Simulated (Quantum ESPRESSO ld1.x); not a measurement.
Problem. The mean radii <r> (bohr) of the occupied orbitals of an atom or ion are listed with their occupations. Calculated with ld1.x of Quantum ESPRESSO 7.5: scalar-relativistic Kohn-Sham, LDA (Slater exchange, VWN5 correlation), spin-polarised, spherical densities, point nucleus.

| orbital | occ. | <r> |
|---|---|---|
| 1s down | 1 | 0.01387 |
| 1s up | 1 | 0.01387 |
| 2s up | 1 | 0.05825 |
| 2s down | 1 | 0.05825 |
| 2p up | 3 | 0.05414 |
| 2p down | 3 | 0.05414 |
| 3s up | 1 | 0.1503 |
| 3s down | 1 | 0.1503 |
| 3p up | 3 | 0.1543 |
| 3p down | 3 | 0.1543 |
| 3d up | 5 | 0.1403 |
| 3d down | 5 | 0.1403 |
| 4s up | 1 | 0.3260 |
| 4s down | 1 | 0.3260 |
| 4p up | 3 | 0.3509 |
| 4p down | 3 | 0.3509 |
| 4d up | 5 | 0.3645 |
| 4d down | 5 | 0.3644 |
| 4f up | 7 | 0.3623 |
| 4f down | 7 | 0.3623 |
| 5s up | 1 | 0.6817 |
| 5s down | 1 | 0.6811 |
| 5p up | 3 | 0.7683 |
| 5p down | 3 | 0.7675 |
| 5d up | 5 | 0.9077 |
| 5d down | 5 | 0.9062 |
| 6s up | 1 | 1.505 |
| 6s down | 1 | 1.505 |
| 6p up | 3 | 1.847 |
| 6p down | 3 | 1.850 |
| 5f up | 2 | 1.536 |
| 6d up | 1 | 2.773 |

Name the element and its charge. Open shells, if any, are filled with parallel spins first.

Solution. Z = 91, protactinium, charge +2: Pa2+ in [Rn] 5f2 6d1. The 1s radius gives Z: for a bare nucleus <r> = (2 gamma + 1)/(2Z) with gamma = sqrt(1 - (Z/c)^2), 0.01371 bohr for Z = 91, and screening makes it slightly larger (0.01387 here). The occupations add up to 89, and the charge is Z minus that.

The run behind this took 1 s (wall time) on one thread (processor not recorded).
